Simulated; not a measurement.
Relative stability

The two ends of one reaction step of CH₃BF₂O, closed shell (PBE0-D4/def2-TZVP).

A:

```
8
angstrom
B -0.9428 0.2259 0.7772
O -0.1885 -0.3102 -0.7996
C 1.0100 -0.2427 -0.9439
H -1.6071 1.1353 0.3646
F 0.1667 0.5359 1.4965
F -1.5514 -0.9154 1.1377
H 1.6549 0.1303 -0.1379
H 1.4580 -0.5593 -1.8946
```

B:

B1  (-0.760, -0.494, 0.972)
O2  (-0.006, -0.727, -0.108)
C3  (0.636, 0.309, -0.831)
H4  (0.428, 1.291, -0.404)
F5  (-0.971, 0.724, 1.458)
F6  (-1.326, -1.512, 1.593)
H7  (1.712, 0.128, -0.817)
H8  (0.286, 0.280, -1.864)
(Å)

Computed with an electronic-structure code (basis: def2-TZVPP); correlated methods freeze the cores. B3LYP uses VWN-RPA correlation.

Which structure is lower at CCSD(T), and by how much? (To be estimated.)

By the calculation: B, by 201.7 kJ/mol (electronic energy, against the other). By their contacts, A is CH₃BF₂O ([CH2][O][BH]([F])[F]) and B is CH₃BF₂O ([CH3][O][B]([F])[F]).

All methods give the same order:

```tsv
method	E(B) − E(A) (kJ/mol)
SPW92	-222.2
PBE-D4	-202.0
BLYP-D4	-192.0
r2SCAN-D4	-211.1
B97M-V	-213.8
PBE0-D4	-216.2
B3LYP-D4	-205.2
r2SCAN0-D4	-221.3
BHLYP-D4	-217.3
CAM-B3LYP-D4	-211.5
wB97X-V	-207.7
wB97M-V	-206.6
B2PLYP	-204.2
PBE-QIDH	-219.0
RPA on PBE	-191.5
HF	-215.7
MP2	-207.3
CCSD	-207.1
CCSD(T)	-201.7
```

The T1 diagnostic stays at or below 0.015.

Labels in which every atom is bracketed show which atoms are joined, not bond orders.

For scale, one of the runs: CCSD(T)/def2-TZVPP, 197 basis functions (an equivalent command: `dft run in.yaml --threads 4`). Hardware: 4 CPU threads, shared host. Wall time 58 s; peak host memory 2.6 GiB.
